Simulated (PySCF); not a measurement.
Cartesian coordinates in Å; atom numbers follow the order of the lines, from 1:
```xyz
16

Ni    0.289   -0.033   -0.472
C    -0.755   -0.345    1.271
C    -0.342    1.043    1.266
C     1.051    1.061    1.201
C     1.508   -0.312    1.186
C     0.399   -1.171    1.343
H    -1.789   -0.688    1.312
H    -1.009    1.904    1.260
H     1.690    1.938    1.108
H     2.548   -0.619    1.085
H     0.420   -2.258    1.384
Cl    1.777   -0.013   -2.051
P    -1.140   -0.117   -2.053
H    -1.105    0.946   -2.989
H    -2.548   -0.163   -1.837
H    -1.028   -1.209   -2.947
```

Geometry: PBE0-D3(BJ)/def2-SVP; GIAO shifts from PySCF 2.14, gas phase, non-relativistic, averaged over equivalent atoms.

At PBE/pcSseg-1 (pcSseg-2 on Ni) (246 basis functions, 30 min wall time on 1 thread of an Intel Xeon, shared host):
```csv
atoms,δ (ppm)
C2/C3/C4/C5/C6,95.8
H7/H8/H9/H10/H11,4.86
H14/H15/H16,4.61
Cl12,-598.6
P13,-133.2
```

Shifts are taken against calculated references (same method and geometry level): 13C (σref 180.03) and 1H (σref 31.20) vs TMS; HCl for 35Cl (σref 933.68); H3PO4 for 31P (σref 295.64).

**Question.** Predict the values at PBE0/pcSseg-1 (pcSseg-2 on Ni) on the same geometry.

**Answer.** 
```tsv
atoms	δ at PBE0/pcSseg-1 (pcSseg-2 on Ni)	change
C2/C3/C4/C5/C6	94.9	-0.9
H7/H8/H9/H10/H11	4.75	-0.11
H14/H15/H16	4.31	-0.30
Cl12	-809.8	-211.2
P13	-123.2	+10.0
```

Scale: 13C (σref 184.41) and 1H (σref 31.27) against TMS; 35Cl (σref 943.27) vs HCl; H3PO4 for 31P (σref 310.13) (reference shieldings calculated alike).

The largest change is at Cl12 (chlorine bonded to Ni). Cost: 246 basis functions, 14 min wall time on 1 thread of an Intel Xeon, shared host.

The averaged C atoms aren't alike in the static structure (σ from 74 to 98 ppm); the average presumes fast exchange among these sites. Experimental scales use liquid or dissolved standards, which lie at an offset from isolated H3PO4.
